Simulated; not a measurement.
Total energies of CdMe(CCH) (C₃H₄Cd) from the program at PBE-D4/def2-TZVP, gas phase (1 Eh = 27.2114 eV = 2625.5 kJ/mol). The reference geometry is relaxed at PBE0-D4/def2-SVP.

```tsv
state	geometry	energy (Eh)
charge 0 singlet	reference	-284.30137
charge 1 doublet	reference	-283.95106
free Cd atom (singlet)	–	-167.78889
free C atom (triplet)	–	-37.79597
free H atom (doublet)	–	-0.49962
```

In the def2 sets Cd takes a core potential; there is no spin–orbit coupling.

Q: Work out the vertical ionisation energy to the doublet.

A: E(charge 1 doublet) − E(charge 0 singlet) = -283.95106 − (-284.30137) = 0.35031 Eh = 9.53 eV. For comparison, −ε of the highest occupied level is 6.48 eV at this level, 3.05 eV less.

Q: What is the binding energy per atom against free atoms?

A: Atoms: 1 × (-167.78889) + 3 × (-37.79597) + 4 × (-0.49962) = -283.17528 Eh. Binding: -283.17528 − (-284.30137) = 1.12609 Eh = 30.64 eV, or 3.83 eV for each of 8 atoms (no zero-point energy, no counterpoise term).

At PBE-D4/def2-TZVP the gap within one spin of the charge 1 doublet nearly closes, so an electron or hole may be smeared out by delocalisation error.

Cost: of two timed runs behind this (PBE-D4/def2-TZVP single point; inputs of 8 atoms), the shorter needed 0.95 s of wall time and the longer 15 s, on 4 threads of AMD EPYC 7B13. Launch command: `dft run in.yaml --threads 4 --pin off --events-out ev --progress --plain --max-ram 3916MiB`. The hosts were shared, and the program was a development build.
